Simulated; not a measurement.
Values are calculated unless marked as measured or tabulated.
Charge is removed step by step from the 6s1/2 level of Cm+, starting from [Rn] 5f7 7s2. Level of theory: Dirac Kohn-Sham, BLYP, spin-unpolarised, spherical densities, finite nucleus; open shells are shared between the two j in proportion to 2j + 1; Fermi nuclear charge, rms radius 5.8153 fm (a radial shooting solver on a logarithmic mesh with Libxc functionals).

| removed (e) | E - E(0) (eV) | eigenvalue (eV) | E minus straight line (eV) |
|---|---|---|---|
| 0 | 0.000 | -63.161 | 0.000 |
| 0.1 | 6.377 | -64.380 | -0.566 |
| 0.2 | 12.876 | -65.612 | -1.009 |
| 0.3 | 19.500 | -66.857 | -1.329 |
| 0.4 | 26.248 | -68.114 | -1.523 |
| 0.5 | 33.123 | -69.382 | -1.591 |
| 0.6 | 40.125 | -70.662 | -1.532 |
| 0.7 | 47.256 | -71.952 | -1.344 |
| 0.8 | 54.516 | -73.252 | -1.027 |
| 0.9 | 61.906 | -74.562 | -0.579 |
| 1 | 69.429 | -75.882 | 0.000 |

Removing the whole electron costs 69.429 eV by Delta-SCF, against 63.161 eV from minus the eigenvalue at the starting occupation. Slater's transition state (half an electron removed) gives 69.382 eV. Integrating minus the eigenvalue over the occupation (Janak's theorem) gives 69.429 eV. The mean slope of the eigenvalue, de/dn, is 12.7 eV per electron.

Cost: 11 timed runs behind this took 0.25 to 0.27 s of wall time each (median 0.26 s), on one thread (processor not recorded).
